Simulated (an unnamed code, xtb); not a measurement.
# FHN2Si2: 9 structures ranked

9 gas-phase structures of FHN2Si2, found in a search over its isomers (lower ones may exist). Each was relaxed with GFN2-xTB; where two conformers were screened, the lower at r2SCAN-D4/def2-SVP is listed:

A. `[H]/N=[Si](/F)N=[Si]`, a singlet
B. `F/[SiH]=N/N=[Si]`, a singlet
C. `N#[Si]N=[SiH]F`, a singlet
D. `[H]/N=[Si](\F)[Si]#N`, a singlet
E. a singlet given by its coordinates
F. `[H]/N=[Si](/F)[Si]#N`, a singlet
G. `N#[Si]N[Si]F`, a singlet
H. `[H]/N=[Si](\F)N=[Si]`, a singlet
I. `N=[Si]=N[Si]F`, a singlet

E (Å):

```csv
atom,x (Å),y (Å),z (Å)
F,-0.4401,-1.5293,2.7665
N,-2.0431,-1.2961,0.2202
N,0.3843,-0.4791,0.0708
Si,-0.6715,-1.1576,1.2367
Si,-0.9907,-0.6115,-0.9743
H,-1.1845,-0.2755,-2.3565
```

Close contacts (Å): F1–Si4 1.59, N2–Si4 1.71, N2–Si5 1.73, N3–Si4 1.71, N3–Si5 1.73, Si4–Si5 2.30, Si5–H6 1.44.

Task: Which do you expect lowest at r2SCAN-D4/def2-SVP, and how would the others follow?

Result: Calculated order at r2SCAN-D4/def2-SVP: H (0.000), A (0.042), I (1.241), E (1.736), B (2.198), G (2.367), C (2.919), D (3.604), F (3.697) eV. Less than 1 kcal/mol parts H and A, so the order within that pair means little.

Energies above the lowest of each column, in eV; the last columns are at B3LYP-D3(BJ)/6-311G** geometries and were run for some of them only (a dash: not run or not comparable):

```
structure  GFN2-xTB  HF/STO-3G  r2SCAN-D4/def2-SVP  B3LYP-D3(BJ)/6-311G**  CCSD(T)/def2-SVP + ΔMP2/def2-TZVPP
        H     0.074      0.017               0.000                  0.000                               0.000
        A     0.000      0.000               0.042                  0.058                               0.034
        I     0.385      1.845               1.241                  1.262                               1.354
        E     1.171      2.320               1.736                      –                                   –
        B     1.163      1.643               2.198                      –                                   –
        G     1.159      1.565               2.367                      –                                   –
        C     0.289      4.073               2.919                      –                                   –
        D     1.204      4.043               3.604                      –                                   –
        F     1.124      4.007               3.697                      –                                   –
```

CCSD(T)/def2-SVP + ΔMP2/def2-TZVPP has A and H within 1 kcal/mol of each other at the bottom, and every level picks one of them. Some further structures that were screened fall inside this span and aren't listed. Flexible structures stand in one conformer each, not always the lowest. Frequencies (B3LYP-D3(BJ)/6-311G**) were run for A, H, I alone. Large T1 diagnostics make some coupled-cluster values less sure. ΔMP2 is the change of the MP2 energy from the smaller to the larger basis.

Over these structures GFN2-xTB departs from r2SCAN-D4/def2-SVP by 0.857 eV on average once a common shift is removed. The r2SCAN-D4/def2-SVP energy: about 1.4 s on a shared host (unnamed code, xtb 6.7.1 (Pople sets with spherical d functions)).

Hardware used for the timed runs behind this: 2 threads of Arm Neoverse V2. The machines were shared with other jobs. The unnamed code was a development build.
